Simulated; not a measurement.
Q: Species: Pu35+. Configuration: [Kr] 4d9 4f13 5p1 (not the ground configuration). All-electron calculation, non-relativistic Kohn-Sham, SCAN, spin-polarised, spherical densities, point nucleus; open shells are filled with parallel spins first (spin-orbit coupling, left out, can overturn this in heavy ions); meta-GGA in the generalised Kohn-Sham scheme; relativity is left out, which matters for an element this heavy. Program: a radial shooting solver on a logarithmic mesh with Libxc functionals. Some entries of the table are withheld. Estimate them.

orbital  occ.  eigenvalue (eV)  <r^2> (bohr^2)  <r> (bohr)
1s up       1        -106309.3       0.0003456     0.01608
1s down     1        -106308.8       0.0003456     0.01608
2s up       1        -19485.96        0.005289     0.06720
2s down     1        -19485.09        0.005289     0.06720
2p up       3        -18901.84        0.003882     0.05667
2p down     3        -18900.67        0.003883     0.05667
3s up       1        -5779.521         0.03160      0.1666
3s down     1        -5777.581         0.03158      0.1666
3p up       3        -5491.104         0.02881      0.1580
3p down     3        -5489.039         0.02879      0.1579
3d up       5        -4955.555         0.02175      0.1368
3d down     5        -4953.321         0.02174      0.1368
4s up       1        -2251.011          0.1352      0.3471
4s down     1        -2245.377          0.1353      0.3473
4p up       3              (1)          0.1346      0.3452
4p down     3              (2)          0.1347      0.3454
4d up       5        -1864.031          0.1306      0.3380
4d down     4        -1858.112          0.1307      0.3381
4f up       7        -1521.659          0.1151      0.3167
4f down     6        -1515.995          0.1150      0.3165
5p up       1        -1104.304          0.4631      0.6445

A: 
(1) 4p up eigenvalue (eV): -2115.044
(2) 4p down eigenvalue (eV): -2109.270

Cost: the run behind this took 0.23 s (wall time) on one thread (processor not recorded).
